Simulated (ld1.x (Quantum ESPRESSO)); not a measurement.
## Transferability test, RRKJ potential for Zn

```
Element                 : Zn (Z = 30)
Generator               : ld1.x (Quantum ESPRESSO) 7.5
Type                    : norm-conserving RRKJ (Kleinman–Bylander form)
Functional              : PBE
Relativity              : scalar-relativistic
Frozen core             : [Ne]
Valence charge          : 20
Reference configuration : 3s2 3p6 3d10 4s1.5 4p0 (charge +0.5)
Partial waves           : 3p (bound): rc 0.90 bohr; 3d (bound): rc 0.65 bohr; 3s (bound): rc 1.00 bohr
Local potential         : the s channel
Core correction         : a·sin(br)/r model core, default radius (core density twice the valence density)
```

Occupied shells without a wave of their own: 4s. They enter only through the test configuration that unscreens the potential, and ld1.x also counts them in the model core charge.

Energies are relative to the spin-unpolarised reference configuration 3s2 3p6 3d10 4s1.5 4p0; without spin polarisation the order of configurations can differ from experiment.

ld1.x takes every shell without a wave as core, so the model core holds the 4s electrons as well and exchange and correlation see them twice. This cancels in the reference configuration, but the file is broken for other ones, and its errors say nothing about a proper core correction.

| valence configuration | charge | ΔE all-electron (eV) | error AE − PS (meV) |
| --- | --- | --- | --- |
| 3s2 3p6 3d10 4s2 4p0 | 0 | -3.941 | +270 |
| 3s2 3p6 3d10 4s1 4p0 | +1 | 5.948 | -423 |
| 3s2 3p6 3d10 4s0 4p0 | +2 | 24.390 | -1773 |
| 3s1 3p6 3d10 4s2 4p0 | +1 | 134.107 | +532 |
| 3s2 3p6 3d10 4s0 4p2 | 0 | 6.617 | -1016 |
| 3s2 3p6 3d9 4s2 4p1 | 0 | 8.303 | +500 |
| 3s2 3p5 3d10 4s2 4p0 | +1 | 88.092 | +555 |

Levels in the configuration 3s2 3p6 3d10 4s1 4p0:

```tsv
level	all-electron (eV)	pseudo (eV)
3s	-138.900	-139.177
3p	-93.085	-93.358
3d	-19.760	-20.029
4s	-13.998	-15.005
```

The potential misses its own reference levels by up to 0.7 eV.

Cost: the run behind this needed 1.2 s on one thread (processor not recorded).
